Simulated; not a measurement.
Values are calculated unless marked as measured or tabulated.
Species: Ge4+. Configuration: [Ar] 3d10. Code: a radial shooting solver on a logarithmic mesh with Libxc functionals. Model: scalar-relativistic Kohn-Sham, LB94 model potential, spin-polarised, spherical densities, finite nucleus; Fermi nuclear charge, rms radius 4.0742 fm.

Normalised radial functions P(r) = r R(r), r in bohr:

r	2p	3d
0.002031	0.0047	0.0000
0.003006	0.0097	0.0000
0.004413	0.0196	0.0000
0.006531	0.0403	0.0001
0.009589	0.0809	0.0004
0.01419	0.1615	0.0012
0.02083	0.3089	0.0034
0.03083	0.5716	0.0099
0.04527	0.9762	0.0270
0.067	1.5249	0.0705
0.09836	2.0525	0.1663
0.1456	2.2750	0.3563
0.2137	1.9088	0.6473
0.3163	1.0680	0.9745
0.4643	0.3495	1.1536
0.6817	0.0544	1.0652
1.009	0.0028	0.7424
1.481	0.0000	0.3678
2.192	0.0000	0.1050
3.218	0.0000	0.0137
4.763	0.0000	0.0005

2p: eigenvalue -1278.5 eV, 0 radial nodes, <r> = 0.183 bohr, 90 % of the charge inside 0.298 bohr. 3d: eigenvalue -90.496 eV, 0 radial nodes, <r> = 0.714 bohr, 90 % of the charge inside 1.20 bohr.

Run time: the calculation behind this took 4 s of wall time on one thread (processor not recorded).
